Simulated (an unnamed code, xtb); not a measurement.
**Isomers of C4H4N2O2 in order of energy**

7 gas-phase structures of C4H4N2O2, from a drawn sample of its isomers (lower ones may exist). Each was relaxed with GFN2-xTB; where two conformers were screened, the lower at r2SCAN-D4/def2-SVP//GFN2-xTB is listed:

A. `NC1=CN=COC1=O`, a singlet
B. `O=COc1cc[nH]n1`, a singlet
C. `O=C(O)c1cn[nH]c1`, a singlet
D. `O=COc1c[nH]cn1`, a singlet
E. `Cc1nnc(C=O)o1`, a singlet
F. `O=Cn1cc(O)cn1`, a singlet
G. `O=C(O)c1cc[nH]n1`, a singlet

Problem. Make a reasoned guess at their ranking by r2SCAN-D4/def2-SVP//GFN2-xTB single-point energy.

Solution. Calculated order at r2SCAN-D4/def2-SVP//GFN2-xTB: C (0.0), G (2.7), A (4.4), D (6.3), B (18.5), F (22.8), E (32.1) kcal/mol.

Energies above the lowest of each column, in kcal/mol; the last columns are at r2SCAN-D4/def2-SVP geometries and were run for some of them only (a dash: not run or not comparable):

```tsv
structure	GFN2-xTB	HF/STO-3G	r2SCAN-D4/def2-SVP//GFN2-xTB	r2SCAN-D4/def2-SVP	CCSD(T)/def2-SVP + ΔMP2/def2-TZVPP
C	5.2	4.7	0.0	0.0	0.0
G	8.4	6.6	2.7	2.5	2.9
A	5.2	14.1	4.4	4.6	7.8
D	0.0	4.2	6.3	6.2	7.0
B	12.6	12.4	18.5	18.3	–
F	14.9	17.3	22.8	–	–
E	24.1	0.0	32.1	–	–
```

CCSD(T)/def2-SVP + ΔMP2/def2-TZVPP puts C lowest of those it was run on; GFN2-xTB picks D, HF/STO-3G picks E. CCSD(T)/def2-SVP + ΔMP2/def2-TZVPP orders those it was run on as C (0.0), G (2.9), D (7.0), A (7.8) kcal/mol. Less than 1 kcal/mol parts D and A, so the order within that pair means little. Flexible structures stand in one conformer each, not always the lowest. Frequencies (GFN2-xTB) were run for A, C, D, G alone. ΔMP2 is the change of the MP2 energy from the smaller to the larger basis.

Over these structures GFN2-xTB departs from r2SCAN-D4/def2-SVP//GFN2-xTB by 5.4 kcal/mol on average once a common shift is removed. The r2SCAN-D4/def2-SVP//GFN2-xTB energy: about 1.7 s on a shared host (unnamed code, xtb 6.7.1).

Hardware for the timed runs behind this: 4 threads of Arm Neoverse V1. The machines were shared with other jobs. The unnamed code was a development build.
